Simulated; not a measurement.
Input:

Input:
```yaml
crystal:
  periodic: [false, false, false]
  atoms:
    - {symbol: Ga, position_ang: [0.00000000, 0.00000000, 0.00000000]}
    - {symbol: Cl, position_ang: [-0.00000000, -0.00000000, -2.03809334]}
    - {symbol: Cl, position_ang: [0.00000000, 0.00000000, 2.03809334]}
basis:
  gaussian:
    orbitals: def2-TZVP
total_charge: 1
magnetization: {spin_polarized: false}
correlation: {method: mp2, electrons: outside_noble_gas}
relax: {f_tol: 0.003, max_steps: 100}
```

**Question.** Predict the final energy.

**Answer.** -2842.50321 Eh (MP2/def2-TZVP). The basis has 122 functions. 24 core orbitals, the filled Ga 3d shell among them, are not correlated.

It need not be the lowest isomer of its formula.
